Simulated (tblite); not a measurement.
Species: C6H8NSi (doublet state).
Bonds: C1–C2 (double), C2–C3, C3–N4 (double), N4–C5, C5–C6, C6–Si7, C6–C8 (double), C3–C8. Hydrogens: H9, H10 on C1; H11 on C2; H12, H13 on C5; H14, H15 on Si7; H16 on C8.
Bond orders are those of one Lewis drawing.

Computed with GFN2-xTB (tblite), gas phase: L-BFGS steps from a force-field or distance-geometry start until the largest atomic force falls under 0.01 eV/Å.

Geometry at step 9:
```
atom  x, y, z in Å
C1     -3.0051    0.2777    0.1549
C2     -2.1465   -0.6583    0.5503
C3     -0.7258   -0.5839    0.2943
N4      0.0947   -1.5070    0.7137
C5      1.4224   -1.1403    0.3296
C6      1.2827    0.1805   -0.3959
Si7     2.6559    1.2457   -0.8917
C8     -0.0608    0.4674   -0.4070
H9     -2.6961    1.1623   -0.3761
H10    -4.0577    0.2023    0.3405
H11    -2.4655   -1.5440    1.0804
H12     1.8817   -1.9404   -0.2663
H13     2.0412   -1.0567    1.2309
H14     3.9548    0.9322   -0.3019
H15     2.3432    2.6189   -1.2743
H16    -0.5268    1.3526   -0.7929
```

Q: What forces act on the atoms?

A: 
| atom | Fx (eV/Å) | Fy (eV/Å) | Fz (eV/Å) |
| --- | --- | --- | --- |
| C1 | 0.071 | -0.124 | 0.047 |
| C2 | -0.123 | 0.154 | -0.139 |
| C3 | 0.091 | -0.212 | 0.023 |
| N4 | -0.073 | -0.188 | 0.020 |
| C5 | -0.120 | -0.032 | 0.051 |
| C6 | 0.018 | 0.119 | 0.133 |
| Si7 | 0.108 | 0.172 | 0.090 |
| C8 | 0.280 | 0.048 | 0.065 |
| H9 | 0.037 | -0.028 | 0.009 |
| H10 | -0.187 | -0.065 | 0.084 |
| H11 | -0.056 | 0.027 | 0.013 |
| H12 | -0.139 | 0.117 | -0.053 |
| H13 | -0.035 | 0.076 | -0.008 |
| H14 | -0.082 | 0.090 | -0.203 |
| H15 | 0.160 | -0.156 | -0.027 |
| H16 | 0.050 | 0.001 | -0.103 |

The largest, 0.29 eV/Å, acts on C8; the rms over all components is 0.109 eV/Å. The forces sum to zero within rounding, as they must for an isolated molecule in no field.

Q: Give the force on C8 in Eh/bohr and in nN.

A: 0.291 eV/Å ÷ 51.422 = 0.00567 Eh/bohr, and 0.291 eV/Å × 1.602 = 0.47 nN.

Q: How far is this geometry from the end of the optimisation?

A: 0.089 eV above it, and 0.166 Å rms away after alignment. The bonds farthest from their final lengths, with half the difference of the two atoms' forces along the bond (positive lengthens):

```
   bond  now (Å)  final (Å)  force along bond (eV/Å)
Si7–H15    1.459      1.450                    -0.14
Si7–H14    1.461      1.451                    -0.13
 C1–H10    1.071      1.077                    +0.13
  C5–C6    1.513      1.519                    +0.04
  C3–C8    1.428      1.433                    +0.13
  C2–C3    1.445      1.450                    +0.08
```

The angle farthest from its final value is C6–Si7–H15, 117.6° against 122.7°.

The cost below is that of the whole relaxation. Time: 0.47 s. Hardware: one thread, Arm Neoverse V1 (aarch64), shared host with 32 logical CPUs at a one-minute load of 31.
